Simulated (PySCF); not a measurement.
NICS in rings of unrelated molecules.

NICS is the negative of the GIAO shielding at a point without a nucleus: at the ring centre (0) and 1 Å above and below it (1); zz is the component along the ring normal. Level: GIAO PBE0/pcSseg-1 (PySCF, non-relativistic, gas phase) on the GFN2-xTB geometries, one conformer each. Atom numbers follow the mapped SMILES.

Question: Order these rings by mean NICS(1)zz, lowest (most negative) first (ppm).
A. ring C3–C4–C5–O6–C7–C9 in `[CH3:1][NH:2][c:3]1[cH:4][cH:5][o:6][c:7](=[O:8])[cH:9]1`
B. ring C5–C6–C7–C8–C9–C10 in `[O:1]=[P:2]([OH:3])([OH:4])[c:5]1[cH:6][cH:7][cH:8][cH:9][c:10]1[F:11]`
C. ring P4–C5–C6–O7–C8–C9 in `[CH3:1][CH2:2][CH2:3][PH+:4]1[CH2:5][CH2:6][O:7][CH2:8][CH2:9]1` (charge +1)
D. ring C8–C9–C10 in `[CH3:1][CH:2]([CH3:3])[P:4]([CH2:5][C:6]#[N:7])[CH:8]1[CH2:9][CH2:10]1`
E. ring C3–C4–P6 in `[CH2:1]=[CH:2][C:3]1=[C:4]([CH3:5])[P:6]1[N:7]([CH3:8])[CH2:9][CH3:10]`
F. ring N6–C7–C8–C9–C10 in `[CH3:1][C:2]#[C:3][P:4]([CH3:5])[N:6]1[CH2:7][CH2:8][CH2:9][CH2:10]1`
G. ring C5–C6–C7–C8–C9 in `[CH3:1][O:2][C@@H:3]([CH3:4])[C@H:5]1[CH:6]=[CH:7][CH+:8][CH2:9]1` (charge +1)

Answer: B (-27.8), D (-22.6), E (-19.5), G (-11.6), F (-7.2), A (-5.0), C (3.2).

```tsv
SMILES	ring	NICS(0)	NICS(1)	NICS(1)zz	HOMA	rms pucker (Å)	ring atoms with four or more neighbours
O=P(O)(O)c1ccccc1F	6-membered carbocycle; formal bonds all aromatic	-10.5	-11.6	-27.8	1.00	0.00	0
CC(C)P(CC#N)C1CC1	3-membered carbocycle; formal bonds all single	-43.7	-8.6	-22.6	–	0.00	3
C=CC1=C(C)P1N(C)CC	3-membered ring with P; formal bonds 1 double, 2 single	-26.0	-10.2	-19.5	-0.85	0.00	0
CO[C@@H](C)[C@H]1C=C[CH+]C1	5-membered carbocycle; formal bonds 1 double, 4 single	-1.1	-6.6	-11.6	–	0.05	2
CC#CP(C)N1CCCC1	5-membered ring with N; formal bonds all single	-6.2	-3.9	-7.2	–	0.17	4
CNc1ccoc(=O)c1	6-membered ring with O; bonds drawn aromatic by RDKit's count	-1.8	-3.7	-5.0	0.16	0.00	0
CCC[PH+]1CCOCC1	6-membered ring with O and P; formal bonds all single	-2.5	-2.1	3.2	–	0.25	5
```

NICS(0) gives another order. The isotropic NICS(1) gives another order. HOMA uses Krygowski's 1993 parameters; it is left out where a ring has a four-coordinate atom, a triple bond, no multiple bond or a kind of bond without parameters. NICS(1) and NICS(1)zz are means over the two faces.

Run times: 7 timed runs behind this (PBE0/pcSseg-1 NMR shielding; inputs of 16 to 25 atoms) took 40 s to 3.2 min of wall time each (median 58 s), on one thread of various Arm Neoverse and Intel Xeon processors (where recorded). Some hosts were shared, so the times are rough.
